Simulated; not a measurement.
Values are calculated unless marked as measured or tabulated.
Species: Pu VII. Configuration: [Hg] 5f3 6p5.

Code: a radial shooting solver on a logarithmic mesh with Libxc functionals. Model: scalar-relativistic Kohn-Sham, SCAN, spin-polarised, spherical densities, finite nucleus; open shells are filled with parallel spins first (spin-orbit coupling, left out, can overturn this in heavy ions); meta-GGA in the generalised Kohn-Sham scheme; Fermi nuclear charge, rms radius 5.8948 fm.

Energy parts (eV):
part                       energy
total                  -803988.74
kinetic                 952926.75
electron-nucleus      -2035183.53
Hartree                 291585.72
exchange-correlation    -13317.67

Orbitals (lengths in bohr, moments of r in powers of bohr; <r^-3> diverges for s and p1/2; r(max) is where P^2 peaks):
orbital	occ.	eigenvalue (eV)	<r^4>	r(max)	<r^-3>
1s up	1	-122383.4	1.748e-07	0.007815	-
1s down	1	-122383.3	1.748e-07	0.007815	-
2s up	1	-23173.53	0.00002365	0.04669	-
2s down	1	-23173.47	0.00002365	0.04669	-
2p up	3	-19127.33	0.00002200	0.04015	52100
2p down	3	-19127.26	0.00002200	0.04015	52100
3s up	1	-5966.805	0.0008316	0.1323	-
3s down	1	-5966.407	0.0008315	0.1323	-
3p up	3	-4844.892	0.001009	0.1355	12750
3p down	3	-4844.442	0.001009	0.1355	12760
3d up	5	-3898.006	0.0007838	0.1111	1386
3d down	5	-3897.598	0.0007837	0.1111	1386
4s up	1	-1605.584	0.01658	0.2944	-
4s down	1	-1605.233	0.01659	0.2944	-
4p up	3	-1237.969	0.02323	0.3153	3394
4p down	3	-1237.643	0.02322	0.3154	3393
4d up	5	-876.5994	0.02910	0.3183	338.5
4d down	5	-876.1918	0.02907	0.3183	338.4
4f up	7	-499.1831	0.03240	0.2758	76.23
4f down	7	-498.5657	0.03232	0.2758	76.25
5s up	1	-419.7267	0.2900	0.6086	-
5s down	1	-418.6330	0.2901	0.6085	-
5p up	3	-304.8088	0.4730	0.6766	822.2
5p down	3	-303.4291	0.4724	0.6758	824.3
5d up	5	-185.0023	0.9209	0.7584	68.74
5d down	5	-182.9661	0.9177	0.7567	69.22
5f up	3	-74.8433	4.046	0.9532	8.696
6s up	1	-120.7251	5.654	1.266	-
6s down	1	-118.2650	5.798	1.263	-
6p up	3	-89.9352	10.63	1.472	165.3
6p down	2	-87.4148	10.99	1.486	163.7

The highest occupied level is 5f up at -74.843 eV. For comparison, the ionisation energy in NIST's Atomic Spectra Database is 95 eV (theoretical). In exact Kohn-Sham theory the highest level is minus the ionisation energy, but local and semilocal functionals leave it too shallow, through self-interaction and a potential that decays too fast; potentials with the right tail come closer. The density falls to 0.001 e/bohr^3 at r = 3.10 bohr. Summed over all electrons, <r^2> = 39.50 bohr^2, which gives a Langevin (diamagnetic) susceptibility term of -31.3 x 10^-6 cm^3/mol. Spin moment in Bohr magnetons: 4. The electron density at the nucleus is 8.023e+06 e/bohr^3 (large components only). The spin density at the nucleus is -8.90 e/bohr^3 (1s -1.13, 2s -1.57, 3s -8.91, 4s 13.05, 5s -9.00, 6s -1.33).

Empty levels of this run are not shown, since the potential may be unsettled where no density lies.

Run time: the calculation behind this needed 0.37 s of wall time on one thread (processor not recorded).
